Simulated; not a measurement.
Reaction (formal exchange of groups at the Si–O bond): `O[SiH](O)[O][AlH2]` + `N=CCCl` → `O[SiH](O)CCl` + `N=C[O][AlH2]`

Isolated molecules relaxed with PBE0-D4/def2-TZVP; ΔE leaves out vibrations. CBS: MP2 limit from def2 TZ/QZ plus the TZ coupled-cluster correction, frozen cores. DFT in def2-TZVPP. B3LYP here is the variant with VWN-RPA as its local correlation; programs differ in this. One conformer a species, not always the lowest.

```
             level  ΔE (kcal/mol)
            PBE-D4           30.0
           PBE0-D4           32.1
          B3LYP-D4           33.2
           ωB97M-V           33.7
            B2PLYP           34.6
   CCSD/def2-TZVPP           36.1
     HF/def2-QZVPP           37.5
SCS-MP2/def2-QZVPP           36.6
```

(1) What does CCSD(T)/CBS give? (Estimate.)

Largest T1 diagnostic among the species: 0.015.

## Answers

(1) The calculation gave: +35.6 kcal/mol. The listed levels differ from it by -5.6, -3.5, -2.4, -1.9, -1.0, 0.5, 1.9, 1.0 kcal/mol.

In def2-TZVPP, CCSD(T) changes the Hartree–Fock value by −1.7 kcal/mol (the triples alone add −0.7 kcal/mol) and MP2 changes it by −0.9 kcal/mol. From PBE to PBE0 (25 % exact exchange), in def2-TZVPP and without D4, ΔE moves by +2.1 kcal/mol.

CCSD(T)/CBS has its own doubt, a few kJ/mol and more with outer-core shells, so smaller differences from it don't rank the levels.

Wall-clock times of runs on species here (8 to 10 atoms): PBE-D4/def2-TZVPP single point (4 runs), 2 to 2.8 s each on 2 to 4 threads; PBE0-D4/def2-TZVP vibrational analysis (2 runs), 96 to 99 s each on 2 threads. They ran on AMD EPYC 7R13 or Arm Neoverse V1. The hosts were shared, and the program was a development build.
